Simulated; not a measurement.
**A relaxation, step by step**

CH$_{6}$O$_{2}$Si, closed shell, PBE0-D4/def2-TZVP. Settings:

```yaml
hamiltonian: {xc: pbe0, dispersion: d4}
relax: {f_tol: 0.005, max_steps: 200}
```

Start, a step off a saddle point along its unstable mode:

Si1  (-0.086, -0.207, 0.786)
H2  (-1.070, -0.137, -1.784)
C3  (0.712, 0.939, -0.363)
H4  (0.182, 0.459, -1.133)
O5  (0.743, -1.152, 1.798)
O6  (-1.488, -0.551, 0.267)
H7  (1.805, 0.989, -0.381)
H8  (0.287, 1.943, -0.292)
H9  (0.278, -1.956, 2.066)
H10  (-1.363, -0.327, -0.963)
(Å)

```
               step  energy less the last (meV)  largest force component (eV/Å)
                  1                      1755.2                           2.637
                  4                       292.6                           0.950
 7 (rejected trial)                        40.4                           0.509
                 10                         8.7                           0.077
                 13                         7.3                           0.032
                 16                         6.8                           0.057
                 19                         5.6                           0.028
                 22                         5.0                           0.015
                 25                         3.7                           0.068
                 28                         2.5                           0.050
                 31                         1.4                           0.015
34 (rejected trial)                         2.3                           0.281
37 (rejected trial)                         3.6                           0.259
                 40                         0.3                           0.018
                 43                         0.1                           0.005
                 46                         0.0                           0.014
                 49                         0.0                           0.004
                 50                         0.0                           0.004
```

Step 28, positions (Å) and forces (eV/Å):

```tsv
atom	x	y	z	Fx	Fy	Fz
Si1	0.030	-0.494	0.707	0.001	-0.011	0.020
H2	-2.211	0.040	-2.512	0.000	0.000	-0.001
C3	0.907	0.844	-0.203	0.020	0.050	-0.019
H4	0.615	0.832	-1.254	0.010	0.001	0.039
O5	0.877	-0.793	2.061	-0.019	0.002	-0.023
O6	-1.253	-1.198	0.312	0.010	-0.001	0.005
H7	1.989	0.739	-0.107	-0.040	0.003	-0.008
H8	0.624	1.813	0.221	0.017	-0.044	-0.017
H9	0.507	-1.468	2.637	0.001	0.001	0.004
H10	-2.086	-0.314	-1.863	0.001	-0.001	0.001
```

Step 40, positions (Å) and forces (eV/Å):

```tsv
atom	x	y	z	Fx	Fy	Fz
Si1	0.026	-0.494	0.703	-0.002	-0.005	-0.003
H2	-2.187	0.006	-2.533	0.000	0.000	0.000
C3	0.894	0.857	-0.196	0.006	0.011	-0.002
H4	0.456	0.990	-1.185	0.006	0.000	0.014
O5	0.835	-0.739	2.089	0.001	0.000	0.003
O6	-1.211	-1.257	0.273	0.003	0.004	0.001
H7	1.959	0.629	-0.288	-0.018	0.005	-0.001
H8	0.806	1.791	0.366	0.004	-0.016	-0.011
H9	0.477	-1.423	2.663	0.000	0.001	-0.002
H10	-2.055	-0.360	-1.892	0.001	-0.001	0.000
```

Step 43, positions (Å) and forces (eV/Å):

| atom | x | y | z | Fx | Fy | Fz |
| --- | --- | --- | --- | --- | --- | --- |
| Si1 | 0.026 | -0.491 | 0.705 | -0.002 | -0.002 | 0.001 |
| H2 | -2.186 | -0.006 | -2.543 | 0.001 | -0.001 | 0.002 |
| C3 | 0.893 | 0.861 | -0.193 | 0.001 | 0.001 | -0.002 |
| H4 | 0.430 | 1.019 | -1.166 | 0.001 | 0.004 | -0.003 |
| O5 | 0.830 | -0.733 | 2.095 | -0.002 | -0.005 | 0.005 |
| O6 | -1.207 | -1.258 | 0.271 | -0.003 | -0.003 | -0.001 |
| H7 | 1.949 | 0.612 | -0.321 | 0.000 | 0.002 | -0.001 |
| H8 | 0.842 | 1.785 | 0.389 | 0.003 | 0.001 | 0.000 |
| H9 | 0.472 | -1.419 | 2.666 | 0.002 | 0.002 | 0.000 |
| H10 | -2.050 | -0.370 | -1.902 | -0.001 | 0.000 | -0.001 |

Last step (50):

```
10
angstrom
Si 0.0206 -0.4831 0.7080
H -2.1717 -0.0355 -2.5590
C 0.8898 0.8699 -0.1870
H 0.3846 1.0792 -1.1289
O 0.8229 -0.7270 2.0986
O -1.2107 -1.2512 0.2703
H 1.9259 0.5837 -0.3826
H 0.9100 1.7730 0.4274
H 0.4666 -1.4170 2.6661
H -2.0382 -0.3919 -1.9129
```

Hardware: 4 CPU threads of an Arm Neoverse V2, shared host. Wall time about 69 s.
